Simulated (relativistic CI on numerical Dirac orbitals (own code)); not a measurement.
# What each ingredient does to the levels of Db⁴⁷⁺

Base calculation: Dirac-Coulomb-Breit CI, orbitals from a KLI potential per configuration, model QED, unscaled Slater integrals.

CI space (outside the closed core [Ar] 3d10): 4s²4p⁶4d¹⁰4f¹², 4s²4p⁶4d⁹4f¹³, 4s²4p⁶4d¹⁰4f¹¹5s, 4s²4p⁶4d⁸4f¹⁴, 4s²4p⁶4d¹⁰4f¹⁰5s², 4s²4p⁶4d¹⁰4f¹¹5p, 4s²4p⁵4d¹⁰4f¹³, 4s²4p⁶4d¹⁰4f¹⁰5s5p, 4s²4p⁶4d⁹4f¹²5s, 4s²4p⁴4d¹⁰4f¹⁴, 4s4p⁶4d¹⁰4f¹³, 4s²4p⁶4d⁸4f¹³5s, 4s²4p⁶4d¹⁰4f¹¹5f, 4s²4p⁶4d¹⁰4f¹¹6p, 4p⁶4d¹⁰4f¹⁴, 4s4p⁶4d⁹4f¹⁴. Levels of other configurations are missing.

Variants: (1) configuration mixing switched off; (2) Breit term removed. Shifts of the energy above 4s²4p⁶4d¹⁰4f¹² ³H6, in eV, for the lowest level and the first level of each name with at least 55 % of one term (blank where a level changes its place among those of its configuration and J or its character, or is not in the variant):

| Level | Base | Δ(1) | Δ(2) |
| --- | --- | --- | --- |
| 4s²4p⁶4d¹⁰4f¹² ³H6 | 0.000 | 0.000 | 0.000 |
| 4s²4p⁶4d¹⁰4f¹² ³F4 | 1.866 | +0.219 | -0.297 |
| 4s²4p⁶4d¹⁰4f¹² ³P0 | 21.094 | +1.011 | -0.818 |
| 4s²4p⁶4d¹⁰4f¹² ³H5 | 25.451 | -0.012 | +0.621 |
| 4s²4p⁶4d¹⁰4f¹² ³F3 | 28.522 | +0.174 | +0.346 |
| 4s²4p⁶4d¹⁰4f¹² ³P2 | 35.045 | +0.371 | +0.299 |
| 4s²4p⁶4d¹⁰4f¹² ¹I6 | 36.702 | +0.020 | +0.919 |
| 4s²4p⁶4d¹⁰4f¹² ³P1 | 39.493 | +0.504 | -0.009 |
| 4s²4p⁶4d¹⁰4f¹² ³H4 | 52.997 | +0.066 | +1.316 |
| 4s²4p⁶4d¹⁰4f¹² ¹S0 | 74.728 | +1.179 | +0.641 |
| 4s²4p⁶4d¹⁰4f¹¹5s ⁵I°8 | 363.709 | +0.022 | -1.594 |
| 4s²4p⁶4d¹⁰4f¹¹5s ³I°7 | 366.429 | +0.023 | -1.685 |
| 4s²4p⁶4d¹⁰4f¹¹5s ³D°3 | 380.356 | +0.591 | -2.494 |
| 4s²4p⁶4d¹⁰4f¹¹5s ⁵I°7 | 389.378 | +0.020 | -1.043 |

At this charge energies of transitions that change n are usually good to better than 1 %, and those within a shell (Δn = 0) to a few per cent.

Ionisation energy from the two ground configurations alone: base 2508.36 eV; Breit term removed 2509.27 eV.

LS names give the leading component of a level, which can be under half, so a name can repeat, a term be missing and a line seem to break the LS rules.

Run times: 3 timed runs behind this needed 1.4 to 1.7 s of wall time each, on one thread (processor not recorded).
